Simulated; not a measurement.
Geometry optimisation, DFT LDA, scalar-relativistic, plane waves, PAW.

input.yaml

```yaml
crystal:
  lattice:
    - [7.67918, 0.0, 0.0]
    - [0.0, 15.358359, 0.0]
    - [0.0, 0.0, 20.219735]
  atoms:
    - { symbol: H, position: [0.409392, 0.0, 0.0494566] }
    - { symbol: H, position: [0.090608, 0.0, 0.0494566] }
    - { symbol: H, position: [0.909392, 0.0, 0.0494566] }
    - { symbol: H, position: [0.590608, 0.0, 0.0494566] }
    - { symbol: H, position: [0.409392, 0.25, 0.0494566] }
    - { symbol: H, position: [0.090608, 0.25, 0.0494566] }
    - { symbol: H, position: [0.909392, 0.25, 0.0494566] }
    - { symbol: H, position: [0.590608, 0.25, 0.0494566] }
    - { symbol: H, position: [0.409392, 0.5, 0.0494566] }
    - { symbol: H, position: [0.090608, 0.5, 0.0494566] }
    - { symbol: H, position: [0.909392, 0.5, 0.0494566] }
    - { symbol: H, position: [0.590608, 0.5, 0.0494566] }
    - { symbol: H, position: [0.409392, 0.75, 0.0494566] }
    - { symbol: H, position: [0.090608, 0.75, 0.0494566] }
    - { symbol: H, position: [0.909392, 0.75, 0.0494566] }
    - { symbol: H, position: [0.590608, 0.75, 0.0494566] }
    - { symbol: Si, position: [0.25, 0.0, 0.0922613] }
    - { symbol: Si, position: [0.75, 0.0, 0.0922613] }
    - { symbol: Si, position: [0.25, 0.25, 0.0922613] }
    - { symbol: Si, position: [0.75, 0.25, 0.0922613] }
    - { symbol: Si, position: [0.25, 0.5, 0.0922613] }
    - { symbol: Si, position: [0.75, 0.5, 0.0922613] }
    - { symbol: Si, position: [0.25, 0.75, 0.0922613] }
    - { symbol: Si, position: [0.75, 0.75, 0.0922613] }
    - { symbol: Si, position: [0.25, 0.125, 0.1593987] }
    - { symbol: Si, position: [0.75, 0.125, 0.1593987] }
    - { symbol: Si, position: [0.25, 0.375, 0.1593987] }
    - { symbol: Si, position: [0.75, 0.375, 0.1593987] }
    - { symbol: Si, position: [0.25, 0.625, 0.1593987] }
    - { symbol: Si, position: [0.75, 0.625, 0.1593987] }
    - { symbol: Si, position: [0.25, 0.875, 0.1593987] }
    - { symbol: Si, position: [0.75, 0.875, 0.1593987] }
    - { symbol: Si, position: [0.0, 0.125, 0.2265361] }
    - { symbol: Si, position: [0.5, 0.125, 0.2265361] }
    - { symbol: Si, position: [0.0, 0.375, 0.2265361] }
    - { symbol: Si, position: [0.5, 0.375, 0.2265361] }
    - { symbol: Si, position: [0.0, 0.625, 0.2265361] }
    - { symbol: Si, position: [0.5, 0.625, 0.2265361] }
    - { symbol: Si, position: [0.0, 0.875, 0.2265361] }
    - { symbol: Si, position: [0.5, 0.875, 0.2265361] }
    - { symbol: Si, position: [0.0, 0.0, 0.2936735] }
    - { symbol: Si, position: [0.5, 0.0, 0.2936735] }
    - { symbol: Si, position: [0.0, 0.25, 0.2936735] }
    - { symbol: Si, position: [0.5, 0.25, 0.2936735] }
    - { symbol: Si, position: [0.0, 0.5, 0.2936735] }
    - { symbol: Si, position: [0.5, 0.5, 0.2936735] }
    - { symbol: Si, position: [0.0, 0.75, 0.2936735] }
    - { symbol: Si, position: [0.5, 0.75, 0.2936735] }
    - { symbol: Si, position: [0.25, 0.0484534, 0.3558652] }
    - { symbol: Si, position: [0.75, 0.0484534, 0.3558652] }
    - { symbol: Si, position: [0.25, 0.2015466, 0.3558652] }
    - { symbol: Si, position: [0.75, 0.2015466, 0.3558652] }
    - { symbol: Si, position: [0.25, 0.5484534, 0.3558652] }
    - { symbol: Si, position: [0.75, 0.5484534, 0.3558652] }
    - { symbol: Si, position: [0.25, 0.7015466, 0.3558652] }
    - { symbol: Si, position: [0.75, 0.7015466, 0.3558652] }
    - { symbol: Cl, position: [0.75, -0.0006211, 0.4559771] }
    - { symbol: Cl, position: [0.25, 0.2506211, 0.4559771] }
    - { symbol: Cl, position: [0.75, 0.2506211, 0.4559771] }
    - { symbol: Cl, position: [0.25, 0.4993789, 0.4559771] }
    - { symbol: Cl, position: [0.75, 0.4993789, 0.4559771] }
    - { symbol: Cl, position: [0.25, 0.7506211, 0.4559771] }
    - { symbol: Cl, position: [0.75, 0.7506211, 0.4559771] }
    - { symbol: H, position: [0.7542315, 0.6296621, 0.4406455] }
basis:
  ecutwfc: 420.0
kpoints:
  mp_grid: { grid: [2, 1, 1] }
hamiltonian:
  xc: lda
  pseudopotentials: { kind: paw, paw: { folder: soft_1 } }
scf:
  occupations: { method: fermi_dirac, width: 0.05 }
  lower_state_search: "off"
relax:
  f_tol: 0.03
  max_steps: 60
  adjacent_minimum: "off"
  constraints:
    - { sites: [0, 1, 2, 3, 4, 5, 6, 7, 8, 9, 10, 11, 12, 13, 14, 15, 16, 17, 18, 19, 20, 21, 22, 23] }
output:
  write_density: true
  write_potential: true
  elf: true
  volumetric_format: npy
```

Command:

```bash
$ dft run input.yaml --threads 4 --pin off --max-ram 10240MiB --backend cpu --events-out ev --progress --plain --runs-dir out
```

Where does it end, and by what steps?

It converged. The force dipped under the threshold on the way, but the program's further checks kept it going. Limits of this set-up: coarse k mesh, thin slab, slab without dipole correction, PAW files made for another functional. After 11 steps the energy has fallen by 2.505 eV; Cl61 moved furthest, 0.44 Å. Joined: Cl61–H64 (2.03 → 1.56 Å), Cl63–H64 (1.88 → 1.56 Å).

```tsv
step	energy less start (eV)	largest force component (eV/Å)	accepted
0	0.0000	1.494	yes
1	-1.3541	0.523	yes
2	-1.6031	0.319	yes
3	-1.6671	0.426	yes
4	-1.8546	1.286	yes
5	-2.1065	1.357	yes
6	-2.3484	0.624	yes
7	-2.4663	0.361	yes
8	-2.5012	0.087	yes
9	-2.5024	0.121	yes
10	-2.5049	0.027	yes
11	-2.5049	0.027	yes
```

```xyz
64
Lattice="7.6792 0.0000 0.0000 0.0000 15.3584 0.0000 0.0000 0.0000 20.2197" Properties=species:S:1:pos:R:3
H 3.144 0.000 1.000
H 0.696 0.000 1.000
H 6.983 0.000 1.000
H 4.535 0.000 1.000
H 3.144 3.840 1.000
H 0.696 3.840 1.000
H 6.983 3.840 1.000
H 4.535 3.840 1.000
H 3.144 7.679 1.000
H 0.696 7.679 1.000
H 6.983 7.679 1.000
H 4.535 7.679 1.000
H 3.144 11.519 1.000
H 0.696 11.519 1.000
H 6.983 11.519 1.000
H 4.535 11.519 1.000
Si 1.920 0.000 1.865
Si 5.759 0.000 1.865
Si 1.920 3.840 1.865
Si 5.759 3.840 1.865
Si 1.920 7.679 1.865
Si 5.759 7.679 1.865
Si 1.920 11.519 1.865
Si 5.759 11.519 1.865
Si 1.920 1.918 3.143
Si 5.760 1.921 3.137
Si 1.920 5.756 3.237
Si 5.759 5.759 3.239
Si 1.919 9.599 3.134
Si 5.759 9.598 3.140
Si 1.920 13.440 3.234
Si 5.759 13.442 3.249
Si -0.002 1.902 4.426
Si 3.841 1.902 4.426
Si 0.001 5.710 4.615
Si 3.838 5.710 4.614
Si 0.001 9.597 4.424
Si 3.836 9.597 4.424
Si 0.009 13.493 4.616
Si 3.830 13.493 4.616
Si 0.077 0.106 5.904
Si 3.762 0.106 5.904
Si 0.010 3.720 5.879
Si 3.830 3.720 5.879
Si 0.045 7.724 5.838
Si 3.796 7.724 5.837
Si 0.047 11.473 5.831
Si 3.793 11.473 5.830
Si 1.920 0.657 7.235
Si 5.759 0.674 7.000
Si 1.920 3.035 7.053
Si 5.759 3.091 7.027
Si 1.920 8.401 7.038
Si 5.760 8.416 6.838
Si 1.920 10.788 7.030
Si 5.760 10.787 6.832
Cl 5.759 -0.002 8.958
Cl 1.920 3.925 8.926
Cl 5.759 3.773 8.976
Cl 1.919 7.738 8.992
Cl 5.757 8.059 9.023
Cl 1.920 11.464 8.982
Cl 5.758 11.156 9.017
H 5.759 9.609 9.228
```

The run took 3 min on 4 threads of Arm Neoverse V2, with other jobs on the host, peak memory 4.1 GiB.
